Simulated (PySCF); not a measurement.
An unknown gives this computed stick spectrum. Method: TDDFT wB97X-D/def2-SVPD, vertical, gas phase, core orbitals frozen in the response (PySCF). Geometries: GFN2-xTB, one conformer each.

```tsv
state	E (eV)	f	main configurations (H = HOMO, L = LUMO)
S1	5.06	0.0003	H→L (93%)
S2	6.33	0.080	H→L+1 (94%)
S3	6.84	0.046	H-1→L+1 (72%), H-1→L (10%)
S4	6.86	0.327	H-1→L (82%), H-1→L+1 (11%)
S5	7.00	0.018	H-4→L (44%), H-3→L (21%), H-2→L (14%)
S6	7.16	0.043	H-2→L (77%), H-4→L (12%)
S7	7.29	0.0069	H-2→L+1 (84%)
S8	7.55	0.0094	H→L+2 (72%)
```

Triplets computed (Tamm–Dancoff): 4.18, 4.63, 5.87 eV.

Orbital energies (eV): HOMO-3 -11.01, HOMO-2 -10.56, HOMO-1 -10.08, HOMO -9.41, LUMO 0.71, LUMO+1 1.29, LUMO+2 2.00.

Question: Which candidate is it? All have the formula C4H9ClOSi2.
A. `C=C[Si@H](Cl)C(=C)O[SiH3]`
B. `C=C1C[SiH2]O[Si@]1(C)Cl`
C. `C=C1C[Si@](C)(Cl)O[SiH2]1`
D. `C=C1[SiH2]O[Si@@]1(Cl)CC`

Answer: D. Its S1, at 5.06 eV, is the lowest among the candidates; the nearest of the others has S1 at 6.23 eV. S1 is HOMO→LUMO (93%). Löwdin shares by element: HOMO carbon 40% or more, silicon 24% (atoms not listed hold the other 37%); LUMO carbon 64% or more, silicon 15% (atoms not listed hold the other 21%). At the same level the other candidates give, for their lowest levels:
- `C=C1C[SiH2]O[Si@]1(C)Cl`: 6.35 eV (f 0.005); 6.61 eV (f 0.282); 7.23 eV (f 0.030); 7.41 eV (f 0.028); 7.54 eV (f 0.005); T1 4.16 eV; HOMO -9.51, LUMO 1.12 eV
- `C=C1C[Si@](C)(Cl)O[SiH2]1`: 6.46 eV (f 0.008); 6.62 eV (f 0.284); 6.95 eV (f 0.006); 7.03 eV (f 0.014); 7.46 eV (f 0.006); T1 4.12 eV; HOMO -9.52, LUMO 1.14 eV
- `C=C[Si@H](Cl)C(=C)O[SiH3]`: 6.23 eV (f 0.132); 6.62 eV (f 0.005); 6.63 eV (f 0.029); 6.82 eV (f 0.221); 7.00 eV (f 0.016); T1 4.23 eV; HOMO -9.12, LUMO 0.97 eV

Conformer computed: `[CH2:1]=[C:2]1[SiH2:3][O:4][Si@@:5]1([Cl:6])[CH2:7][CH3:8]`: O4–Si5–C7–C8 -177°.

Cost: 4 timed runs behind this (TDDFT wB97X-D/def2-SVPD; inputs of 17 atoms) needed 77 s to 2.9 min of wall time each, on one thread of various Arm Neoverse and Intel Xeon processors. The hosts were shared, so the times are rough.
